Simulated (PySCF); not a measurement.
HBF2Se (SMILES FB(F)[SeH]), singlet, at a GFN2-xTB geometry; PBE/6-31G, TDA (PySCF).

This input is right and runs as meant.

PySCF was given this input:
```python
from pyscf import gto, scf, dft, tdscf

mol = gto.Mole()
mol.atom = '''
    B     0.199300   -0.589442    0.700038
    F     1.334331   -1.241756    0.782258
    F    -0.670424   -0.800518    1.663360
    Se   -0.161590    0.598408   -0.741537
    H    -1.477610    0.981826   -0.298507
'''
mol.basis = '6-31g'
mol.charge = 0
mol.spin = 0
mol.verbose = 4
mol.build()

mf = dft.RKS(mol)
mf.xc = 'pbe'
mf.kernel()
td = mf.TDA()
td.nstates = 5
td.kernel()
td.analyze()
```

It converges to -2625.79524 Eh.

Edit:
```diff
 td = mf.TDA()
-td.nstates = 5
+td.nstate = 5
 td.kernel()
```

Q: What does the program do after this edit?

A: td.nstate is no attribute, so the default of three states ran. The run ends without an error and gives excitation energies of 6.53, 6.83, 7.73 eV, where the correct input gives 6.53, 6.83, 7.73, 8.09, 8.47 eV.

Edit:
```diff
 mf.xc = 'pbe'
+mf.max_cycle = 2
 mf.kernel()
```

Q: Predict the outcome of the edited job.

A: The response ran on an unconverged SCF. The run doesn't converge: `WARN: Ground state SCF is not converged`.

Edit:
```diff
 td.nstates = 5
+td.max_cycle = 1
 td.kernel()
```

Q: What happens when this is run?

A: td.max_cycle is too small. The run doesn't converge: `TD-SCF states [0, 1, 2, 3, 4] not converged.`.
